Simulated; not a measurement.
Values are calculated unless marked as measured or tabulated.
Fm XLIX, configuration [Kr] 4d10 4f6. Level of theory: scalar-relativistic Kohn-Sham, PBEsol, spin-polarised, spherical densities, finite nucleus; open shells are filled with parallel spins first (spin-orbit coupling, left out, can overturn this in heavy ions); Fermi nuclear charge, rms radius 5.89 fm (estimated from 0.836 A^(1/3) + 0.57 fm) (a radial shooting solver on a logarithmic mesh with Libxc functionals).

Unscreened Slater integrals over Kohn-Sham orbitals (hartree). They are taken over the spin-up orbitals.

\begin{tabular}{lr}
integral & value \\ \hline
F0(4f,4f) & 3.3369 \\
F2(4f,4f) & 1.7889 \\
F4(4f,4f) & 1.1730 \\
F6(4f,4f) & 0.86018 \\
F0(4f,4d) & 3.1668 \\
F2(4f,4d) & 1.5759 \\
F4(4f,4d) & 1.0227 \\
G1(4f,4d) & 1.5955 \\
G3(4f,4d) & 1.1081 \\
G5(4f,4d) & 0.81639 \\
F0(4f,4p) & 3.1801 \\
F2(4f,4p) & 1.6040 \\
G2(4f,4p) & 1.2642 \\
G4(4f,4p) & 0.93074 \\
F0(4f,4s) & 3.3090 \\
G3(4f,4s) & 1.1883 \\
F0(4d,4d) & 3.0750 \\
F2(4d,4d) & 1.5649 \\
F4(4d,4d) & 1.0646 \\
F0(4d,4p) & 3.0832 \\
F2(4d,4p) & 1.5768 \\
G1(4d,4p) & 1.9687 \\
G3(4d,4p) & 1.2580 \\
F0(4d,4s) & 3.1891 \\
G2(4d,4s) & 1.5835 \\
F0(4p,4p) & 3.1001 \\
F2(4p,4p) & 1.6103 \\
F0(4p,4s) & 3.2049 \\
G1(4p,4s) & 2.1251 \\
F0(4s,4s) & 3.3271 \\
\end{tabular}

Derived for the open shells (J is the average intra-shell exchange parameter used in DFT+U). 4f: F4/F2 = 0.656, F6/F2 = 0.481, J = (286 F2 + 195 F4 + 250 F6)/6435 = 0.1485 hartree.

Time and hardware: the calculation behind this took 0.21 s (wall time) on one thread (processor not recorded).
